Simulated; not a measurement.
Reaction (hydrogenolysis of the Si–O bond): `NC(F)[SiH2]O` + H₂ → `NC(F)[SiH3]` + H₂O

Program: an electronic-structure code. Geometries: PBE0-D4/def2-TZVP. ΔE: electronic, gas phase. CCSD(T)/CBS adds triple-zeta CCSD(T) − MP2 to the extrapolated MP2 energy (def2 sets, frozen cores). This one scheme is used for every species. One conformer a species, not always the lowest.

```json
{"level": "MP2/def2-TZVPP", "ΔE (kcal/mol)": "17.3"}
{"level": "MP2/CBS(def2)", "ΔE (kcal/mol)": "17.5"}
```

What does CCSD(T)/CBS give? (Best estimate.)

The calculation gave: +15.9 kcal/mol. The listed levels differ from it by 1.4, 1.6 kcal/mol.

Largest T1 diagnostic among the species: 0.012.

The D4 term adds +1.1 kcal/mol with B3LYP and +0.6 kcal/mol with PBE0; it sums over pairs of atoms, weighted by their polarisabilities, and B3LYP, whose exchange is more repulsive, gets the larger term.

B3LYP here is the variant with VWN-RPA as its local correlation; programs differ in this.

CCSD(T)/CBS has its own doubt, a few kJ/mol and more with outer-core shells, so smaller differences from it don't rank the levels.

Wall times of runs on species here (2 to 11 atoms): PBE0-D4/def2-TZVP vibrational analysis (3 runs), 0.15 s to 2.5 min each on 2 threads; CCSD(T)/def2-TZVPP single point (4 runs), 0.1 s to 2.8 min each on 2 to 4 threads. The processor was Arm Neoverse V1 (where recorded). Some hosts were shared, and the program was a development build.
